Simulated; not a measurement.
Reactions of ClFHIOZr (`[OH][Zr]([F])([Cl])[I]`).

Gas-phase electronic energies from the program, PBE0-D4/def2-TZVP geometries. CCSD(T)/CBS is the MP2 limit (def2-TZVPP, def2-QZVPP) plus CCSD(T) − MP2 in def2-TZVPP, frozen cores. This one scheme is used for every species. Functionals use def2-TZVPP. Elements past krypton have def2 core potentials. For I, Se, Zr outer-core shells are correlated without core-valence functions, which leaves a few kJ/mol of doubt a bond. Scalar relativity is left out up to krypton. Each species was taken in one conformer, which may not be the lowest.

| reaction | CCSD(T)/CBS(def2) (eV) |
| --- | --- |
| `[OH][Zr]([F])([Cl])[I]` + HCl → `[OH][Zr]([Cl])([Cl])[I]` + H–F | 0.09 |
| `[OH][Zr]([F])([Cl])[I]` + `CCO` → `CC[O][Zr]([OH])([F])[Cl]` + HI | ? |
| `[OH][Zr]([F])([Cl])[I]` + H₂O → `[OH][Zr]([OH])([F])[I]` + HCl | 0.31 |
| `[OH][Zr]([F])([Cl])[I]` + CH₃NH₂ → `C[NH][Zr]([OH])([F])[Cl]` + HI | 0.85 |
| `[OH][Zr]([F])([Cl])[I]` + NH₃ → `[NH2][Zr]([OH])([F])[Cl]` + HI | 0.92 |
| `[OH][Zr]([F])([Cl])[I]` + H₂Se → `[OH][Zr]([F])([Cl])[SeH]` + HI | 0.52 |
| `[OH][Zr]([F])([Cl])[I]` + NH₃ → `[NH2][Zr]([F])([Cl])[I]` + H₂O | ? |
| `[OH][Zr]([F])([Cl])[I]` + HCl → `[OH][Zr]([F])([Cl])[Cl]` + HI | -0.07 |
| `[OH][Zr]([F])([Cl])[I]` + H–F → `[OH][Zr]([F])([F])[Cl]` + HI | ? |

**Question.** Fill in the missing values. (Estimate.)

**Answer.** The calculation gave: `[OH][Zr]([F])([Cl])[I]` + `CCO` → `CC[O][Zr]([OH])([F])[Cl]` + HI: +0.05 eV; `[OH][Zr]([F])([Cl])[I]` + NH₃ → `[NH2][Zr]([F])([Cl])[I]` + H₂O: +0.65 eV; `[OH][Zr]([F])([Cl])[I]` + H–F → `[OH][Zr]([F])([F])[Cl]` + HI: -0.19 eV.

Largest T1 diagnostic: 0.017, for `[OH][Zr]([F])([F])[Cl]`.

Wall times of runs on species here (2 to 13 atoms): CCSD(T)/def2-QZVPP single point (6 runs), 0.75 to 10 s each on 2 threads; PBE0-D4/def2-TZVP vibrational analysis (17 runs), 0.8 s to 3.5 min each on 2 to 4 threads, plus one NVIDIA H100 GPU for 2 of the runs. They ran on various AMD EPYC, Arm Neoverse and Intel Xeon processors (where recorded). Some hosts and some GPUs were shared, so the times are rough. The program was a development build.
